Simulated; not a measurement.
Isomers of C2H6BF, B3LYP-D3(BJ)/def2-TZVP minima; one conformer of each, the lowest of an xTB search, which can miss the lowest at this level.

A: CB(C)F

B: CCBF

Run with an electronic-structure code (Gaussian orbitals). Values without a source in brackets are computed.

Q: Put the candidates in order of electronic energy, lowest first, for B2PLYP/def2-TZVPP.

A: A (0.00 kcal/mol), B (15.65 kcal/mol)

The program is a code for electronic structure.
